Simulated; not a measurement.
Frontier orbitals of C5HN3 (`N#CC=C(C#N)C#N`).

Charge 0, multiplicity 1. The geometry is a stationary point of PBE0-D4/def2-TZVP. Basis def2-TZVPP.

Orbital energies of one run (eV). Highest occupied ones, from the top: -8.17, -9.33, -9.48, -9.61, -9.65, -9.69, -9.82, -9.98, -10.19, -11.75, -13.15, -14.92, -16.56, -19.30. Empty: -4.85, -2.17, -1.61, -1.15, -0.61, -0.04.

**Question.** Which functional gave them?
A. CAM-B3LYP
B. HSE06 (plane-wave form)
C. revPBE
D. ωB97M-V

**Answer.** C. HOMO energies: revPBE -8.17, CAM-B3LYP -10.59, ωB97M-V -11.38, HSE06 -8.97 eV.

Wall times of runs on this molecule (9 atoms): PBE0-D4/def2-TZVPP single point, 3.3 s; PBE0-D4/def2-TZVP vibrational analysis, 3.1 min. They ran on 4 threads of Arm Neoverse V1. The hosts were shared, and the program was a development build.
